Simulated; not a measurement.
`C=[N][SnH2][CH3]` + `CC(=O)O` → `C=[N][SnH3]` + `CCC(=O)O`  (formal exchange of groups at the Sn–C bond)

Computed with an electronic-structure code on PBE0-D4/def2-TZVP structures; ΔE is electronic, products minus reactants. CCSD(T)/CBS adds triple-zeta CCSD(T) − MP2 to the extrapolated MP2 energy (def2 sets, frozen cores). DFT in def2-TZVPP. B3LYP here is the variant with VWN-RPA as its local correlation; programs differ in this. Elements past krypton have def2 core potentials. For Sn outer-core shells are correlated without core-valence functions, which leaves a few kJ/mol of doubt a bond. One conformer a species, not always the lowest.

```csv
level,ΔE (kcal/mol),difference from CCSD(T)/CBS
PBE0-D4,6.4,-1.7
B3LYP-D4,6.9,-1.2
ωB97X-V,6.0,-2.1
ωB97M-V,6.5,-1.6
B2PLYP,7.3,-0.8
PBE0,6.4,-1.7
B3LYP,6.9,-1.2
HF/def2-TZVPP,5.4,-2.7
CCSD(T)/def2-TZVPP,7.0,-1.1
SCS-MP2/def2-QZVPP,8.1,0.0
CCSD(T)/CBS,8.1,0
```

Largest T1 diagnostic among the species: 0.015.

In def2-TZVPP, CCSD(T) changes the Hartree–Fock value by +1.6 kcal/mol (the triples alone add +0.2 kcal/mol) and MP2 changes it by +2.8 kcal/mol.

CCSD(T)/CBS has its own doubt, a few kJ/mol and more with outer-core shells, so smaller differences from it don't rank the levels.

Wall times of runs on species here (8 to 11 atoms): PBE0-D4/def2-TZVPP single point (4 runs), 1.1 to 2.9 s each; PBE0-D4/def2-TZVP vibrational analysis (3 runs), 43 s to 1.8 min each. They ran on 2 to 4 threads of Arm Neoverse V1 or Arm Neoverse V2 (where recorded). Some hosts were shared, so the times are rough. The program was a development build.
